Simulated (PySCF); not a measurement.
Compound: Mo(N2)(CO)5, C₅MoN₂O₅ (singlet state).
Cartesian coordinates in Å at the PBE0-D3(BJ)/def2-SVP level; atoms count from 1:
```
atom  x, y, z in Å
Mo1    0.004   -0.004    0.013
N2    -0.017   -0.019    2.144
N3    -0.031   -0.025    3.251
C4     0.021    0.011   -1.988
O5     0.029    0.021   -3.133
C6     2.056   -0.002    0.007
O7     3.197   -0.001   -0.028
C8    -2.047   -0.008   -0.032
O9    -3.188   -0.011   -0.088
C10    0.000    2.048    0.006
O11   -0.003    3.189   -0.027
C12    0.005   -2.056   -0.026
O13    0.004   -3.197   -0.076
```

Method used: PySCF 2.14.0, density-fitted response routines, TDDFT CAM-B3LYP/def2-SVPD, vertical, gas phase, core orbitals frozen in the response, def2 core potentials past Kr. Spin–orbit coupling is left out.

Frontier orbitals with the atoms that hold most of them (Löwdin shares over 4%, at most four atoms; ? is withheld):

| orbital | ε (eV) | atoms |
| --- | --- | --- |
| HOMO-3 | -13.29 | C8 18%, C6 18%, Mo1 15%, C12 9% |
| HOMO-2 | -8.27 | Mo1 53%, C10 6%, C6 6%, C8 6% |
| HOMO-1 | -8.09 | Mo1 53%, C4 7%, O5 7%, N2 5% |
| HOMO | -8.09 | Mo1 53%, C4 7%, O5 7%, N2 5% |
| LUMO | ? | ? |
| LUMO+1 | -0.80 | N3 20%, N2 18%, C12 9%, C10 9% |
| LUMO+2 | -0.79 | N3 20%, N2 18%, C6 9%, C8 9% |

Task: Which atoms hold the LUMO, and with what shares?

Result: C10 (bonded to Mo and O) 12%; C6 (bonded to Mo and O) 12%; C12 (bonded to Mo and O) 12%; C8 (bonded to Mo and O) 12%.

Task: What is the LUMO energy, and the HOMO–LUMO gap?

Result: ε(LUMO) = -1.12 eV; the gap is 6.98 eV (0.2563 hartree).

Within 0.005 eV of a neighbour in this list lie HOMO-1/HOMO and LUMO+1/LUMO+2 (point group found: C4v); within a degenerate set the shares of single atoms can hang on how the components are chosen.

Task: The HOMO–LUMO gap is 6.98 eV. Where does the response calculation put the lowest singlet, and from which orbitals?

Result: S1 is at 3.54 eV (f = 0.0000), 3.44 eV below the gap, made of HOMO-2→LUMO (93%). Its leading pair isn't HOMO and LUMO; the energies of that pair differ by 7.15 eV. Without the coupling terms of the response equations the lowest excitation would equal the gap.

For S1 the Löwdin share of molybdenum is 53% in HOMO-2 and at most 12% in LUMO.

Next come S2 at 3.63 eV (f 0.011), HOMO-1/HOMO→LUMO (≥79%), HOMO-2→LUMO+1/LUMO+2 (≥15%); S3 at 3.63 eV (f 0.011), HOMO-1/HOMO→LUMO (≥79%), HOMO-2→LUMO+1/LUMO+2 (≥15%); S4 at 3.74 eV (f 0.0000), HOMO-1/HOMO→LUMO+1/LUMO+2 (≥85%); S5 at 3.86 eV (f 0.0000), HOMO-1/HOMO→LUMO+1/LUMO+2 (≥88%).

Orbitals of the list HOMO-3 to LUMO+2 that lie within 0.01 eV of each other are written together with a slash and their weights summed (≥ marks a lower bound); for degenerate orbitals outside that list single weights are arbitrary.

The run took 9.2 min wall (with the writing of density and orbital grids) on an Arm Neoverse V1 with one thread (shared host), and the process peaked at 1.8 GiB of memory.
